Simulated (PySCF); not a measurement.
## Relaxation of octet BkH₂

Method: UPBE0 in PySCF with Bk Stuttgart RSC 1997 with ECP60, H def2-TZVP; scalar-relativistic core potentials, no spin–orbit coupling; density-fitted integrals. A (50,194) grid was used.

A hand-made linear start, of D∞h symmetry, held to at least that symmetry:

```xyz
3
charge 0 multiplicity 8, angstrom
Bk    0.0000    0.0000    0.0000
H     0.0000    0.0000    2.0000
H     0.0000    0.0000   -2.0000
```

At each step, columns x, y, z (Å) and Fx, Fy, Fz (eV/Å):

```
step 0  E − E(last) = 2.78 kJ/mol
Bk   0.000   0.000   0.000   0.000   0.000   0.000
H    0.000   0.000   2.000   0.000   0.000   0.492
H    0.000   0.000  -2.000   0.000   0.000  -0.492
step 1  E − E(last) = 0.64 kJ/mol
Bk   0.000   0.000   0.000   0.000   0.000   0.000
H    0.000   0.000   2.031   0.000   0.000   0.229
H    0.000   0.000  -2.031   0.000   0.000  -0.229
step 2  E − E(last) = 0.00 kJ/mol
Bk   0.000   0.000   0.000   0.000   0.000   0.000
H    0.000   0.000   2.058   0.000   0.000   0.019
H    0.000   0.000  -2.058   0.000   0.000  -0.019
step 3  E − E(last) = 0.00 kJ/mol
Bk   0.000   0.000   0.000   0.000   0.000   0.000
H    0.000   0.000   2.060   0.000   0.000   0.001
H    0.000   0.000  -2.060   0.000   0.000  -0.001
```

It ends at D∞h with Bk–H 2.060 Å (×2); H–Bk–H 180.0°. A frequency run shows 2 imaginary modes, down to 391i cm⁻¹, so it is a higher-order saddle point. Other isomers or separated fragments may lie lower.

Other spin states or occupations of the open shell can lie lower. The pruned grid is coarse for the open f shell: energies are uncertain by about 2 kJ/mol and soft modes are noisy. With an element this heavy the missing spin–orbit coupling can shift these numbers.

Cost: of two timed runs behind this (inputs of 3 atoms), the shorter took 9.5 s of wall time and the longer 26 s, on 4 threads (processor not recorded).
